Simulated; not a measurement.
The numbers below are computed, except where a source is named.
Species: the actinium ion Ac20+. Configuration: [Xe] 4f14 5d1. Level of theory: Dirac Kohn-Sham, PBE, spin-unpolarised, spherical densities, finite nucleus; open shells fill j = l - 1/2 first; Fermi nuclear charge, rms radius 5.6697 fm (a radial shooting solver on a logarithmic mesh with Libxc functionals).

Normalised radial functions P(r) = r R(r) (large component), r in bohr:

| r | 4f5/2 |
|---|---|
| 0.00144 | 0.0000 |
| 0.00165 | 0.0000 |
| 0.00189 | 0.0000 |
| 0.002148 | 0.0000 |
| 0.002461 | 0.0000 |
| 0.00282 | 0.0000 |
| 0.00323 | 0.0000 |
| 0.003672 | 0.0000 |
| 0.004207 | 0.0000 |
| 0.004819 | 0.0000 |
| 0.005521 | 0.0000 |
| 0.006275 | 0.0001 |
| 0.00719 | 0.0001 |
| 0.008237 | 0.0002 |
| 0.009437 | 0.0003 |
| 0.01073 | 0.0005 |
| 0.01229 | 0.0007 |
| 0.01408 | 0.0012 |
| 0.01613 | 0.0019 |
| 0.01833 | 0.0030 |
| 0.021 | 0.0047 |
| 0.02406 | 0.0075 |
| 0.02757 | 0.0117 |
| 0.03133 | 0.0178 |
| 0.0359 | 0.0275 |
| 0.04113 | 0.0420 |
| 0.04712 | 0.0634 |
| 0.05355 | 0.0922 |
| 0.06135 | 0.1353 |
| 0.07029 | 0.1950 |
| 0.08053 | 0.2756 |
| 0.09153 | 0.3743 |
| 0.1049 | 0.5062 |
| 0.1201 | 0.6664 |
| 0.1376 | 0.8522 |
| 0.1564 | 1.0430 |
| 0.1792 | 1.2497 |
| 0.2053 | 1.4420 |
| 0.2352 | 1.5977 |
| 0.2674 | 1.6906 |
| 0.3063 | 1.7152 |
| 0.3509 | 1.6549 |
| 0.4021 | 1.5137 |
| 0.457 | 1.3210 |
| 0.5236 | 1.0764 |
| 0.5998 | 0.8195 |
| 0.6872 | 0.5783 |
| 0.781 | 0.3848 |
| 0.8948 | 0.2265 |
| 1.025 | 0.1189 |
| 1.175 | 0.0547 |
| 1.335 | 0.0230 |
| 1.529 | 0.0077 |
| 1.752 | 0.0021 |
| 2.007 | 0.0005 |
| 2.282 | 0.0001 |
| 2.614 | 0.0000 |

4f5/2: eigenvalue -725.83 eV, 0 radial nodes, <r> = 0.369 bohr, 90 % of the charge inside 0.573 bohr.

Timing: the calculation behind this took 0.16 s on one thread (processor not recorded).
